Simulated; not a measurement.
Md I, configuration [Rn] 5f(up 6.5, down 6.5) 7s2 (fractional occupations, a model configuration). Method: scalar-relativistic Kohn-Sham, LDA (Slater exchange, Perdew-Wang correlation), spin-polarised, spherical densities, point nucleus; computed with a radial shooting solver on a logarithmic mesh with Libxc functionals.

Normalised radial functions P(r) = r R(r), r in bohr:

```
   r/bohr * 5f, o 7s (the largest magnitude, 0.995, reaches the edge; | marks zero, & curves that meet)
 0.001105                             *o
 0.001533                             *o
 0.002112                             *o
 0.002908                             *o
 0.004005                             *o
 0.005515                             *o
 0.007595                             *o
  0.01054                             &
  0.01452                             &
     0.02                            o*
  0.02754                           o *
  0.03792                            o|*
  0.05222                             o *
  0.07192                             | o *
  0.09984                             | o    *
   0.1375                             o           *
   0.1893                          o  |              *
   0.2607                           o |           *
   0.3591                             *  o
   0.4945             *               |   o
   0.6865  *                        o |
   0.9453  *                   o      |
    1.302         *                o  |
    1.793                 *           |     o
    2.469                       *     |             o
      3.4                          *  |               o
     4.72                            *|          o
      6.5                             *     o
    8.951                             * o
    12.33                             &
```

5f: eigenvalue -5.552 eV, 1 radial node at r = 0.363 bohr, <r> = 1.09 bohr, 90 % of the charge inside 1.77 bohr. 7s: eigenvalue -4.301 eV, 6 radial nodes at r = 0.0128, 0.0541, 0.139, 0.303, 0.632, 1.47 bohr, <r> = 3.75 bohr, 90 % of the charge inside 5.59 bohr.

Run time: the run behind this took 0.33 s of wall time on one thread (processor not recorded).
